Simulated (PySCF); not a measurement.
Symmetry of computed structures. Method used: CAM-B3LYP/def2-SVPD in PySCF (dipole) on a GFN2-xTB geometry, gas phase. The symmetry is that of the one conformer found, every atom within 0.08 Å of its image; none is proved a minimum here.

Problem. Point group, rotor type and polarity of `[CH3:1][CH2:2][CH2:3][CH2:4][CH:5]=[O:6]` with C1–C2–C3–C4 180°, C2–C3–C4–C5 180°, C3–C4–C5–O6 0° (pentanal)?

Solution. Cs; near-prolate asymmetric top; symmetry number 1; 2 operations, which sort the 16 atoms into 12 sets; dipole 2.85 D, in the ab plane, which is the mirror; heavy atoms equivalent by symmetry: none.

Problem. Point group, rotor type and polarity of `[CH2:1]=[C:2]=[C:3]=[C:4]([CH3:5])[C:6](=[O:7])[OH:8]` with C3–C4–C6–O7 180°, C4–C6–O8–H 180°, H–C5–C4–C3 0° (nearest H)?

Solution. Cs; asymmetric top; symmetry number 1; 2 operations, which sort the 14 atoms into 13 sets; dipole 2.42 D, in the ab plane, which is the mirror; A, B, C = 3859, 1273, 963.0 MHz.

Problem. `[CH2:1]1[CH2:2][CH2:3][O:4][CH2:5][CH2:6]1` with C6–C1–C2–C3 54°, C1–C2–C3–O4 -57°, C2–C3–O4–C5 60°, C3–O4–C5–C6 -60°: symmetry, top, dipole?

Solution. Cs; asymmetric top; symmetry number 1; 2 operations, which sort the 16 atoms into 10 sets; dipole 1.59 D, in the ac plane, which is the mirror; heavy atoms equivalent by symmetry: C2/C6, C3/C5.

Cost: 3 timed runs behind this (TDDFT CAM-B3LYP/def2-SVPD; inputs of 14 to 16 atoms) took 30 to 75 s of wall time each, on one thread of Intel Xeon 6975P-C (where recorded). Some hosts were shared with other jobs, which can slow a run.
